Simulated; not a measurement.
C2H5NSi (`C#C[SiH2]N`). The species carries charge 0 and has multiplicity 1.

```xyz
9

C    -0.9427   -2.0705   -0.8288
C    -0.3391   -1.1900   -0.2650
Si    0.5680    0.1646    0.5801
N     0.1772    1.7471    0.0547
H    -1.4743   -2.8500   -1.3250
H     2.0111   -0.0617    0.3297
H     0.2453    0.0642    2.0230
H    -0.7204    2.1408    0.2884
H     0.4749    2.0556   -0.8571
```

Q: List the harmonic frequencies (cm⁻¹, unscaled) at PBE0-D4/def2-TZVP. (Best estimate.)

A: The calculation gave: 144, 173, 241, 355, 430, 556, 615, 723, 733, 770, 861, 904, 917, 929, 1585, 2155, 2244, 2246, 3464, 3601, 3693.

Q: Is this a minimum?

A: Yes, all 21 modes are real.

Q: Give the ideal-gas thermochemistry at 298.15 K and 1 bar (rigid rotor, harmonic oscillator; point group Cs, symmetry number 1).

A: Zero-point energy 163.5 kJ/mol; H(298) − E = 182.0 kJ/mol; entropy 314.2 J/(mol·K), of which translation 162.0, rotation 105.1, vibration 47.0; G(298) − E = 88.3 kJ/mol.

Q: And at 400, 500, 600, 800 and 1000 K?

A: 
```tsv
T (K)	H − E (kJ/mol)	S (J/mol/K)	G − E (kJ/mol)
400	192.7	344.9	54.7
500	204.7	371.7	18.8
600	217.8	395.6	-19.6
800	246.6	437.0	-102.9
1000	278.0	471.9	-193.9
```

Q: Rotational constants (cm⁻¹)?

A: 0.5804, 0.1074, 0.09512.

Wall times of runs on this molecule (9 atoms): PBE0-D4/def2-TZVP relaxation, 31 s; PBE0-D4/def2-TZVP vibrational analysis, 2.8 min. They ran on 2 threads of Intel Xeon Platinum 8259CL. The hosts were shared with other jobs. The program was a development build.
